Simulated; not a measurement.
Gas-phase electronic energies from the program, PBE0-D4/def2-TZVP geometries. CCSD(T)/CBS is the MP2 limit (def2-TZVPP, def2-QZVPP) plus CCSD(T) − MP2 in def2-TZVPP, frozen cores. This one scheme is used for every species. DFT in def2-TZVPP. Each species was taken in one conformer, which may not be the lowest.

`BCS` + `CN[SiH3]` → `BN(C)[SiH3]` + CH₃SH  (ligand exchange at a B–C bond)

Is it downhill or uphill in electronic energy at CCSD(T)/CBS, and by how much? (Estimate.)

The calculation gave: Downhill: ΔE = -149.5 kJ/mol.

What do these levels give: PBE0-D4, PBE, r2SCAN, MP2/def2-TZVPP, MP2/def2-QZVPP, CCSD/CBS(def2)? (An estimate is asked.)

The program gave: PBE0-D4 -146.0, PBE -146.2, r2SCAN -147.5, MP2/def2-TZVPP -153.7, MP2/def2-QZVPP -152.1, CCSD/CBS(def2) -146.5 kJ/mol.

Largest T1 diagnostic among the species: 0.012.

In def2-TZVPP, CCSD(T) changes the Hartree–Fock value by −12.5 kJ/mol (the triples alone add −3.0 kJ/mol) and MP2 changes it by −14.0 kJ/mol. Leaving LDA and LC-ωPBE aside and taking each functional with its dispersion term where it has one, the values, not all of them listed here, spread over 6.5 kJ/mol, from BLYP-D4 to B97M-V. LDA lies −7.3 kJ/mol from PBE without D4. At CCSD(T), def2-SVP lies −15.3 kJ/mol from the extrapolated value and def2-TZVPP −2.7 kJ/mol.

Wall-clock times of runs on species here (6 to 12 atoms): LC-wPBE/def2-TZVPP single point (2 runs), 0.4 to 2 s each; PBE0-D4/def2-TZVP vibrational analysis (4 runs), 7.5 s to 3.8 min each. They ran on 2 to 4 threads of Arm Neoverse V1 or Intel Xeon 6975P-C (where recorded). Some hosts were shared with other jobs. The program was a development build.
